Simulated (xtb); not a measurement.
xtb input (GFN2-xTB):

```bash
xtb mol.xyz --gfn 2 --ohess tight --chrg -1 --uhf 1
```
mol.xyz:
```
2

Ag    -0.70907192    -0.59243706    -0.67464008
Cl     0.68588960     0.62050526     0.66715714
```

End of the output:

```
   ------------------------------------------------------------------------

         :::::::::::::::::::::::::::::::::::::::::::::::::::::
         ::                  THERMODYNAMIC                  ::
Note: The following floating-point exceptions are signalling: IEEE_DIVIDE_BY_ZERO IEEE_UNDERFLOW_FLAG IEEE_DENORMAL
normal termination of xtb
         :::::::::::::::::::::::::::::::::::::::::::::::::::::
         :: total free energy          -8.660817288716 Eh   ::
         ::.................................................::
         :: total energy               -8.636015916829 Eh   ::
         :: zero point energy           0.000291457280 Eh   ::
         :: G(RRHO) w/o ZPVE           -0.025092829168 Eh   ::
         :: G(RRHO) contrib.           -0.024801371888 Eh   ::
         :::::::::::::::::::::::::::::::::::::::::::::::::::::

optimized geometry written to: xtbopt.xyz

           -------------------------------------------------
          | TOTAL ENERGY               -8.636015916829 Eh   |
          | TOTAL ENTHALPY             -8.631737172442 Eh   |
          | TOTAL FREE ENERGY          -8.660817288716 Eh   |
          | GRADIENT NORM               0.000000627670 Eh/α |
          | HOMO-LUMO GAP               4.732143615868 eV   |
           -------------------------------------------------

------------------------------------------------------------------------
------------------------------------------------------------------------
 total:
 SCF:
 ANC optimizer:
 analytical hessian:
```
